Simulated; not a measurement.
Values are calculated unless marked as measured or tabulated.
Isoelectronic series with 19 electrons, all held in the configuration [Ar] 4s1, which need not be the ground one along the series. Code: a radial shooting solver on a logarithmic mesh with Libxc functionals. Model: Dirac Kohn-Sham, PBE, spin-unpolarised, spherical densities, finite nucleus; Fermi nuclear charge, rms radius of each element as measured or else 0.836 A^(1/3) + 0.57 fm. Total energies (hartree) and orbital eigenvalues (hartree):

[
 {"ion": "K", "E (hartree)": "-602.08908", "4s1/2": "-0.08522", "3p3/2": "-0.68805", "3p1/2": "-0.69785"},
 {"ion": "Cr5+", "E (hartree)": "-1043.24399", "4s1/2": "-2.09736", "3p3/2": "-4.91892", "3p1/2": "-4.96435"},
 {"ion": "Cu10+", "E (hartree)": "-1612.78274", "4s1/2": "-5.84508", "3p3/2": "-12.09899", "3p1/2": "-12.23084"},
 {"ion": "Se15+", "E (hartree)": "-2312.57205", "4s1/2": "-11.23951", "3p3/2": "-22.11942", "3p1/2": "-22.42209"},
 {"ion": "Ru25+", "E (hartree)": "-4114.08556", "4s1/2": "-26.99953", "3p3/2": "-50.65099", "3p1/2": "-51.73459"},
 {"ion": "In30+", "E (hartree)": "-5223.10327", "4s1/2": "-37.42350", "3p3/2": "-69.18534", "3p1/2": "-71.00226"},
 {"ion": "Xe35+", "E (hartree)": "-6477.09156", "4s1/2": "-49.60055", "3p3/2": "-90.59280", "3p1/2": "-93.47796"},
 {"ion": "Pr40+", "E (hartree)": "-7881.7864", "4s1/2": "-63.58657", "3p3/2": "-114.9003", "3p1/2": "-119.2907"},
 {"ion": "Gd45+", "E (hartree)": "-9443.9593", "4s1/2": "-79.44878", "3p3/2": "-142.1395", "3p1/2": "-148.5965"},
 {"ion": "Tm50+", "E (hartree)": "-11171.8270", "4s1/2": "-97.26845", "3p3/2": "-172.3459", "3p1/2": "-181.5831"},
 {"ion": "W55+", "E (hartree)": "-13075.0382", "4s1/2": "-117.1420", "3p3/2": "-205.5599", "3p1/2": "-218.4774"},
 {"ion": "Au60+", "E (hartree)": "-15165.3956", "4s1/2": "-139.1858", "3p3/2": "-241.8258", "3p1/2": "-259.5544"},
 {"ion": "Po65+", "E (hartree)": "-17456.9719", "4s1/2": "-163.5391", "3p3/2": "-281.1923", "3p1/2": "-305.1502"},
 {"ion": "Ac70+", "E (hartree)": "-19967.2215", "4s1/2": "-190.3716", "3p3/2": "-323.7124", "3p1/2": "-355.6803"},
 {"ion": "Pu75+", "E (hartree)": "-22716.9682", "4s1/2": "-219.8856", "3p3/2": "-369.4437", "3p1/2": "-411.6642"},
 {"ion": "Es80+", "E (hartree)": "-25735.3465", "4s1/2": "-252.3510", "3p3/2": "-418.4457", "3p1/2": "-473.7688"},
 {"ion": "Rf85+", "E (hartree)": "-29054.3183", "4s1/2": "-288.0693", "3p3/2": "-470.7848", "3p1/2": "-542.8529"},
 {"ion": "Mt90+", "E (hartree)": "-32719.7667", "4s1/2": "-327.4501", "3p3/2": "-526.5280", "3p1/2": "-620.0686"},
 {"ion": "Fl95+", "E (hartree)": "-36789.3708", "4s1/2": "-370.9926", "3p3/2": "-585.7463", "3p1/2": "-706.9846"}
]

Time and hardware: 19 timed runs behind this took 0.09 to 0.1 s of wall time each (median 0.09 s), on one thread (processor not recorded).
